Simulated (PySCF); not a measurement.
Compound: Ag(en)(OH)2, C2H10AgN2O2 (doublet state).
Bonds: Ag1–N2, Ag1–N5, Ag1–O14, Ag1–O16, N2–C3, C3–C4, C4–N5. Hydrogens: H6, H7 on N2; H8, H9 on C3; H10, H11 on C4; H12, H13 on N5; H15 on O14; H17 on O16.

Method: PBE0-D3(BJ)/def2-SVP geometry optimisation, gas phase, def2 core potentials past Kr in PySCF; unrestricted, density fitting, grid level 1; the optimiser is geomeTRIC in internal coordinates, started from a GFN2-xTB structure with every atom displaced at random (about 0.03 Å).

Step 1: E = -13291.5842 eV
```
atom  x, y, z in Å  |  force x, y, z in eV/Å
Ag1    -0.9966   -1.0686    0.0190   -0.275   0.451  -0.100
N2      1.3391   -0.6756    0.1374    0.006  -0.121   0.044
C3      1.6467    0.6729   -0.2986    0.847   0.091   0.191
C4      0.6680    1.6542    0.2911   -1.785  -0.171  -0.277
N5     -0.7168    1.2852   -0.1455    1.067   0.143  -0.059
H6      1.5801   -0.8065    1.1188    0.005  -0.056  -0.001
H7      1.8616   -1.3729   -0.3869   -0.083  -0.084  -0.010
H8      2.6838    0.9842   -0.0297   -0.250  -0.021  -0.008
H9      1.6191    0.7085   -1.3965   -0.183  -0.011  -0.126
H10     0.6599    1.5866    1.3886    0.212   0.029   0.087
H11     0.8915    2.6946    0.0156    0.322   0.066  -0.008
H12    -0.8473    1.5606   -1.1200   -0.071  -0.137   0.020
H13    -1.4300    1.7866    0.3735   -0.119  -0.048   0.199
O14    -3.0194   -0.7738   -0.2401    0.110  -0.052   0.020
H15    -3.4547   -1.6353   -0.2214    0.046   0.015   0.018
O16    -0.8405   -3.0618    0.3153    0.282  -0.244   0.042
H17    -1.6730   -3.5395    0.2397   -0.129   0.149  -0.031
```

Step 2: E = -13291.6600 eV
```
atom  x, y, z in Å  |  force x, y, z in eV/Å
Ag1    -0.9871   -1.0316    0.0151    0.101   0.089  -0.015
N2      1.3402   -0.6869    0.1414    0.077  -0.010   0.123
C3      1.6483    0.6695   -0.2843   -0.199  -0.150  -0.295
C4      0.6217    1.6378    0.2797    0.003   0.084   0.012
N5     -0.7181    1.2704   -0.1511    0.175   0.193  -0.270
H6      1.5759   -0.8351    1.1222    0.006  -0.022  -0.021
H7      1.8427   -1.3946   -0.3882   -0.058  -0.031  -0.045
H8      2.6606    0.9997   -0.0131    0.189   0.082   0.121
H9      1.6009    0.7000   -1.3899   -0.007  -0.023   0.121
H10     0.6511    1.5809    1.3788   -0.004   0.038   0.075
H11     0.9001    2.6721    0.0049    0.032  -0.008   0.008
H12    -0.8674    1.5280   -1.1297   -0.056  -0.110   0.135
H13    -1.4361    1.7527    0.3816   -0.138  -0.098   0.065
O14    -2.9855   -0.7422   -0.2314   -0.159  -0.017  -0.010
H15    -3.4097   -1.6077   -0.2056   -0.031  -0.009   0.011
O16    -0.8066   -3.0357    0.3037    0.115  -0.096  -0.004
H17    -1.6595   -3.4780    0.2264   -0.047   0.088  -0.010
```

**Question.** Estimate the geometry and energy of step 3. (The exact step hangs on the optimiser's Hessian estimate; all steps are aligned on step 2, rigid shifts and turns removed.)

**Answer.** E = -13291.6731 eV, largest force 0.205 eV/Å
```
atom  x, y, z in Å  |  force x, y, z in eV/Å
Ag1    -0.9827   -1.0187    0.0136   -0.063   0.030  -0.021
N2      1.3400   -0.6922    0.1446    0.060   0.042   0.110
C3      1.6494    0.6649   -0.2802   -0.067  -0.067  -0.145
C4      0.6195    1.6421    0.2770    0.171   0.021   0.042
N5     -0.7172    1.2747   -0.1562    0.014   0.170  -0.113
H6      1.5765   -0.8497    1.1235    0.011  -0.006  -0.018
H7      1.8292   -1.4041   -0.3925   -0.058  -0.006  -0.039
H8      2.6660    0.9990    0.0003   -0.030   0.004   0.025
H9      1.6012    0.6911   -1.3849    0.033   0.000   0.098
H10     0.6496    1.5935    1.3788   -0.038   0.017  -0.007
H11     0.9146    2.6726    0.0005   -0.041  -0.030  -0.017
H12    -0.8803    1.5185   -1.1338   -0.004  -0.042   0.061
H13    -1.4473    1.7377    0.3808   -0.035  -0.103   0.019
O14    -3.0000   -0.7441   -0.2272    0.032  -0.026   0.013
H15    -3.4202   -1.6116   -0.1955   -0.008  -0.006   0.012
O16    -0.7824   -3.0249    0.2947    0.047  -0.040  -0.020
H17    -1.6445   -3.4495    0.2168   -0.024   0.041  -0.001
```

The energy changes by -0.0131 eV. The first-order estimate −F·Δx gives -0.0205 eV and the mean of the old and new forces, exact on a quadratic surface, -0.0132 eV. The step makes an angle of 66° with the force vector and moves no atom by more than 0.034 Å.

What follows is the cost of the whole optimisation. The run took 9.9 min wall on Arm Neoverse V1, one thread, shared host with 32 logical CPUs at a one-minute load of 8.3, and the process peaked at 0.83 GiB of memory.
